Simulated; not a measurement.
Reactions of C₂H₆AlNSe (`CN=C[Se][AlH2]`).

Isolated molecules relaxed with PBE0-D4/def2-TZVP; ΔE leaves out vibrations. CCSD(T)/CBS is the MP2 limit (def2-TZVPP, def2-QZVPP) plus CCSD(T) − MP2 in def2-TZVPP, frozen cores. This one scheme is used for every species. Double bonds are as drawn, so ΔE can hold a change between cis and trans. Functionals use def2-TZVPP. def2 core potentials past Kr. For Se, Te outer-core shells are correlated without core-valence functions, which leaves a few kJ/mol of doubt a bond. Scalar relativity is left out up to krypton. One conformer a species, not always the lowest.

| reaction | PBE-D4 (kcal/mol) | ωB97M-V (kcal/mol) | ωB97X-V (kcal/mol) | CCSD(T)/CBS(def2) (kcal/mol) |
| --- | --- | --- | --- | --- |
| `C/N=C\[Se][AlH2]` + `N[SiH2]F` → `F[SiH2][NH][AlH2]` + `C/N=C/[SeH]` | 5.9 | 3.2 | 2.8 | 4.5 |
| `C/N=C\[Se][AlH2]` + NH₃ → `C/N=C\N` + `[AlH2][SeH]` | -3.9 | -6.1 | -7.0 | -3.5 |
| `C/N=C\[Se][AlH2]` + H₂Se → `C/N=C/[SeH]` + `[AlH2][SeH]` | -0.9 | -2.0 | -2.4 | -1.2 |
| `C/N=C\[Se][AlH2]` + `[SiH3]S` → `[AlH2][S][SiH3]` + `C/N=C/[SeH]` | -0.5 | -1.9 | -2.3 | -0.8 |
| `C/N=C\[Se][AlH2]` + `C=CSC` → `C=[C]([AlH2])SC` + `C/N=C/[SeH]` | 26.0 | 24.9 | 24.8 | 26.5 |
| `C/N=C\[Se][AlH2]` + `CB[TeH]` → `CB[Te][AlH2]` + `C/N=C/[SeH]` | 3.9 | 3.2 | 2.7 | 3.6 |
| `C/N=C\[Se][AlH2]` + `N=C[SiH3]` → `[AlH2]/[N]=C\[SiH3]` + `C/N=C/[SeH]` | 8.8 | 8.3 | 8.2 | 10.4 |
| `C/N=C\[Se][AlH2]` + `NCF` → `FC[NH][AlH2]` + `C/N=C/[SeH]` | 8.7 | 6.1 | 5.8 | 7.6 |

Largest T1 diagnostic: 0.015, for `[AlH2]/[N]=C\[SiH3]`.

Wall-clock times of runs on species here (3 to 12 atoms): PBE-D4/def2-TZVPP single point (18 runs), 0.8 to 3.7 s each; B97M-V/def2-TZVPP single point (16 runs), 1.2 to 14 s each; MP2/def2-QZVPP single point (16 runs), 5.5 to 31 s each; PBE0-D4/def2-TZVP vibrational analysis (16 runs), 4.5 s to 3.4 min each. They ran on 2 to 4 threads of various AMD EPYC, Arm Neoverse and Intel Xeon processors (where recorded). Some hosts were shared, so the times are rough. The program was a development build.
